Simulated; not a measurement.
Values are calculated unless marked as measured or tabulated.
Neutral francium, 87 electrons, occupied as [Xe] 4f14 5d10 6s1.75 6p6 7s1.25 (fractional occupations, a model configuration). Level of theory: scalar-relativistic Kohn-Sham, PBEsol, spin-polarised, spherical densities, finite nucleus; open shells are filled with parallel spins first (spin-orbit coupling, left out, can overturn this in heavy ions); Fermi nuclear charge, rms radius 5.6951 fm (a radial shooting solver on a logarithmic mesh with Libxc functionals).

Normalised radial functions P(r) = r R(r), r in bohr:

r	5d down	6s down	7s up
0.0009413	0.0000	0.0477	0.0140
0.001114	0.0000	0.0534	0.0156
0.001307	0.0000	0.0592	0.0173
0.001546	0.0001	0.0657	0.0192
0.001814	0.0001	0.0722	0.0211
0.002146	0.0001	0.0792	0.0232
0.002518	0.0002	0.0859	0.0251
0.002955	0.0003	0.0925	0.0271
0.003496	0.0005	0.0988	0.0289
0.004102	0.0007	0.1038	0.0304
0.004853	0.0012	0.1076	0.0315
0.005695	0.0018	0.1090	0.0319
0.006736	0.0028	0.1074	0.0314
0.007905	0.0042	0.1019	0.0298
0.009352	0.0065	0.0912	0.0267
0.01097	0.0097	0.0752	0.0220
0.01288	0.0145	0.0531	0.0155
0.01523	0.0219	0.0229	0.0067
0.01788	0.0321	-0.0119	-0.0035
0.02115	0.0473	-0.0530	-0.0155
0.02482	0.0676	-0.0932	-0.0273
0.02936	0.0965	-0.1313	-0.0384
0.03445	0.1327	-0.1572	-0.0460
0.04075	0.1804	-0.1651	-0.0483
0.04782	0.2346	-0.1472	-0.0431
0.05612	0.2941	-0.1003	-0.0293
0.06639	0.3555	-0.0215	-0.0062
0.07791	0.4018	0.0714	0.0209
0.09216	0.4212	0.1657	0.0486
0.1082	0.3943	0.2246	0.0657
0.1279	0.3020	0.2240	0.0654
0.1501	0.1472	0.1480	0.0430
0.1776	-0.0732	-0.0011	-0.0007
0.2084	-0.3036	-0.1681	-0.0496
0.2446	-0.5007	-0.2962	-0.0868
0.2893	-0.6056	-0.3209	-0.0933
0.3395	-0.5579	-0.2074	-0.0592
0.4016	-0.3364	0.0287	0.0107
0.4713	0.0066	0.2826	0.0847
0.5575	0.4280	0.4633	0.1352
0.6543	0.7946	0.4656	0.1312
0.774	1.0540	0.2632	0.0652
0.9083	1.1357	-0.0718	-0.0376
1.066	1.0609	-0.4415	-0.1436
1.261	0.8647	-0.7487	-0.2163
1.48	0.6321	-0.8921	-0.2206
1.75	0.4019	-0.8731	-0.1493
2.054	0.2309	-0.7322	-0.0231
2.43	0.1120	-0.5244	0.1398
2.851	0.0483	-0.3313	0.2901
3.373	0.0167	-0.1752	0.4126
3.958	0.0050	-0.0817	0.4796
4.645	0.0012	-0.0323	0.4944
5.495	0.0002	-0.0100	0.4553
6.448	0.0000	-0.0026	0.3747
7.628	0.0000	-0.0005	0.2677
8.951	0.0000	-0.0001	0.1720
10.59	0.0000	0.0000	0.0946
12.43	0.0000	0.0000	0.0460
14.7	0.0000	0.0000	0.0180
17.25	0.0000	0.0000	0.0060

5d down: eigenvalue -58.969 eV, 2 radial nodes at r = 0.169, 0.470 bohr, <r> = 1.03 bohr, 90 % of the charge inside 1.52 bohr. 6s down: eigenvalue -29.488 eV, 5 radial nodes at r = 0.0170, 0.0690, 0.177, 0.394, 0.880 bohr, <r> = 1.75 bohr, 90 % of the charge inside 2.51 bohr. 7s up: eigenvalue -2.643 eV, 6 radial nodes at r = 0.0170, 0.0690, 0.177, 0.393, 0.860, 2.11 bohr, <r> = 5.23 bohr, 90 % of the charge inside 7.67 bohr.

The calculation behind this took 0.24 s on one thread (processor not recorded).
